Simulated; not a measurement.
All-electron atom: H in 1s0.5 2s0.5 (fractional occupations, a model configuration). Method: scalar-relativistic Kohn-Sham, LDA (Slater exchange, Perdew-Wang correlation), spin-polarised, spherical densities, finite nucleus; open shells are filled with parallel spins first; Gaussian nuclear charge, rms radius 0.8783 fm; computed with a radial shooting solver on a logarithmic mesh with Libxc functionals.

Normalised radial functions P(r) = r R(r), r in bohr:

r         1s up    2s up   2p up
0.09966  0.1928   0.0479  0.0012
0.1115   0.2131   0.0529  0.0015
0.1247   0.2352   0.0584  0.0019
0.1406   0.2609   0.0648  0.0024
0.1572   0.2869   0.0712  0.0030
0.1759   0.3149   0.0780  0.0037
0.1983   0.3470   0.0859  0.0047
0.2218   0.3789   0.0937  0.0058
0.2481   0.4125   0.1018  0.0071
0.2797   0.4502   0.1109  0.0089
0.3128   0.4867   0.1195  0.0110
0.3499   0.5239   0.1282  0.0135
0.3914   0.5613   0.1367  0.0165
0.4413   0.6009   0.1455  0.0204
0.4936   0.6365   0.1529  0.0249
0.5521   0.6698   0.1593  0.0302
0.6225   0.7015   0.1645  0.0370
0.6963   0.7261   0.1673  0.0445
0.7788   0.7446   0.1675  0.0534
0.8781   0.7561   0.1643  0.0645
0.9821   0.7575   0.1574  0.0765
1.099    0.7490   0.1462  0.0902
1.229    0.7295   0.1300  0.1056
1.385    0.6963   0.1067  0.1241
1.55     0.6538   0.0791  0.1432
1.733    0.6013   0.0458  0.1637
1.954    0.5358   0.0041  0.1873
2.186    0.4685  -0.0397  0.2103
2.445    0.3982  -0.0874  0.2340
2.756    0.3234  -0.1413  0.2599
3.083    0.2573  -0.1927  0.2840
3.449    0.1975  -0.2433  0.3076
3.857    0.1458  -0.2913  0.3298
4.349    0.1004  -0.3367  0.3507
4.864    0.0674  -0.3705  0.3656
5.441    0.0428  -0.3928  0.3739
6.135    0.0246  -0.4008  0.3730
6.862    0.0136  -0.3917  0.3612
7.675    0.0069  -0.3661  0.3380
8.653    0.0031  -0.3228  0.3012
9.679    0.0013  -0.2715  0.2581
10.83    0.0005  -0.2154  0.2101
12.11    0.0002  -0.1603  0.1616
13.65    0.0000  -0.1082  0.1140
15.27    0.0000  -0.0695  0.0769
17.08    0.0000  -0.0413  0.0484
19.26    0.0000  -0.0215  0.0271
21.54    0.0000  -0.0107  0.0146
24.09    0.0000  -0.0048  0.0072
27.17    0.0000  -0.0018  0.0031
30.39    0.0000  -0.0007  0.0012
33.99    0.0000  -0.0002  0.0005
38.01    0.0000  -0.0001  0.0001
42.86    0.0000  0.0000  0.0000
47.94    0.0000  0.0000  0.0000
53.62    0.0000  0.0000  0.0000
60.46    0.0000  0.0000  0.0000
67.62    0.0000  0.0000  0.0000

1s up: eigenvalue -11.150 eV, 0 radial nodes, <r> = 1.42 bohr, 90 % of the charge inside 2.53 bohr. 2s up: eigenvalue -1.379 eV, 1 radial node at r = 1.98 bohr, <r> = 7.07 bohr, 90 % of the charge inside 10.7 bohr. 2p up (empty): eigenvalue -1.048 eV, 0 radial nodes, <r> = 6.81 bohr, 90 % of the charge inside 10.8 bohr.

Run time: the calculation behind this took 0.05 s of wall time on one thread of Intel Xeon Platinum 8488C. The host was shared with other jobs.
